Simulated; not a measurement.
Reactions of `[SiH3][O][In]([SH])[O][SiH3]`.

Calculated with an electronic-structure code (gas phase, PBE0-D4/def2-TZVP geometries, no zero-point term in ΔE). CCSD(T)/CBS adds triple-zeta CCSD(T) − MP2 to the extrapolated MP2 energy (def2 sets, frozen cores). def2 core potentials past Kr. For In, Mg outer-core shells are correlated without core-valence functions, which leaves a few kJ/mol of doubt a bond. Each species was taken in one conformer, which may not be the lowest.

Question: Order these by ΔE at CCSD(T)/CBS, lowest first. (An estimate is asked.)
A. `[SiH3][O][In]([SH])[O][SiH3]` + `NC(O)(O)F` → `NC(O)(F)O[SiH3]` + `[OH][In]([SH])[O][SiH3]`
B. `[SiH3][O][In]([SH])[O][SiH3]` + `N[SiH](N)Cl` → `N[SiH](Cl)N[SiH3]` + `[OH][In]([SH])[O][SiH3]`
C. `[SiH3][O][In]([SH])[O][SiH3]` + `O[SiH](F)[SiH3]` → `F[SiH]([SiH3])O[SiH3]` + `[OH][In]([SH])[O][SiH3]`
D. `[SiH3][O][In]([SH])[O][SiH3]` + `C[S][Mg][OH]` → `C[S][Mg][O][SiH3]` + `[OH][In]([SH])[O][SiH3]`
E. `[SiH3][O][In]([SH])[O][SiH3]` + `CC(N)O` → `CC(O)N[SiH3]` + `[OH][In]([SH])[O][SiH3]`

Answer: D (-21.8 kJ/mol), C (-1.4 kJ/mol), A (+20.1 kJ/mol), B (+47.7 kJ/mol), E (+57.1 kJ/mol).

Largest T1 diagnostic: 0.016, for `[OH][In]([SH])[O][SiH3]`.

Wall-clock times of runs on species here: PBE0-D4/def2-TZVP vibrational analysis (8 runs), 80 s to 5 min each. They ran on 2 to 4 threads of various AMD EPYC, Arm Neoverse and Intel Xeon processors (where recorded), plus one NVIDIA H100 GPU for one of the runs. Some shared hosts and GPUs; development build.
